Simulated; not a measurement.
Reactions of BrFHInS, SMILES `[F][In]([SH])[Br]`.

Program: an electronic-structure code. Geometries: PBE0-D4/def2-TZVP. ΔE: electronic, gas phase. CCSD(T)/CBS is the MP2 limit (def2-TZVPP, def2-QZVPP) plus CCSD(T) − MP2 in def2-TZVPP, frozen cores. Double bonds are as drawn, so ΔE can hold a change between cis and trans. Functionals use def2-TZVPP. Elements past krypton have def2 core potentials. For Br, Ge, In, Sn outer-core shells are correlated without core-valence functions, which leaves a few kJ/mol of doubt a bond. Scalar relativity is left out up to krypton. One conformer a species, not always the lowest.

| reaction | PBE-D4 (eV) | B2PLYP (eV) | MP2/CBS(def2) (eV) | CCSD(T)/CBS(def2) (eV) |
| --- | --- | --- | --- | --- |
| `[F][In]([SH])[Br]` + `N[Si](N)(Cl)Cl` → `[NH2][In]([SH])[Br]` + `N[Si](F)(Cl)Cl` | -0.22 | -0.31 | -0.36 | -0.34 |
| `[F][In]([SH])[Br]` + `[NH2][Sn][OH]` → `[NH2][In]([F])[SH]` + `[OH][Sn][Br]` | 0.06 | 0.10 | 0.07 | 0.09 |
| `[F][In]([SH])[Br]` + `F/C=C/[SiH3]` → `[F][InH][SH]` + `F/C(Br)=C\[SiH3]` | 1.71 | 1.89 | 1.93 | 1.93 |
| `[F][In]([SH])[Br]` + `C[S][Ge][SH]` → `[SH][In]([SH])[Br]` + `C[S][Ge][F]` | -0.46 | -0.53 | -0.48 | -0.48 |
| `[F][In]([SH])[Br]` + `C[SiH2]BO` → `[OH][In]([F])[SH]` + `C[SiH2]BBr` | 1.50 | 1.57 | 1.47 | 1.49 |
| `[F][In]([SH])[Br]` + `CC[SiH2]Br` → `C[CH2][In]([F])[SH]` + `Br[SiH2]Br` | 0.47 | 0.53 | 0.45 | 0.50 |
| `[F][In]([SH])[Br]` + `N[SiH]1CN1` → `[NH2][In]([F])[Br]` + `S[SiH]1CN1` | 0.72 | 0.80 | 0.77 | 0.77 |
| `[F][In]([SH])[Br]` + `CO[SiH](N)O` → `C[O][In]([F])[SH]` + `N[SiH](O)Br` | 1.10 | 1.24 | 1.17 | 1.20 |
| `[F][In]([SH])[Br]` + `C[SiH2]N(C)C` → `C[N](C)[In]([F])[SH]` + `C[SiH2]Br` | 0.70 | 0.73 | 0.62 | 0.66 |

Largest T1 diagnostic: 0.017, for `[NH2][Sn][OH]`.

Wall times of runs on species here (4 to 16 atoms): PBE-D4/def2-TZVPP single point (28 runs), 0.95 to 16 s each on 2 to 4 threads, plus one NVIDIA H100 GPU for 2 of the runs; PBE0-D4/def2-TZVP vibrational analysis (23 runs), 26 s to 6.2 min each on 2 to 4 threads, plus one NVIDIA H100 GPU for one of the runs. They ran on various AMD EPYC, Arm Neoverse and Intel Xeon processors (where recorded). Some hosts and some GPUs were shared, so the times are rough. The program was a development build.
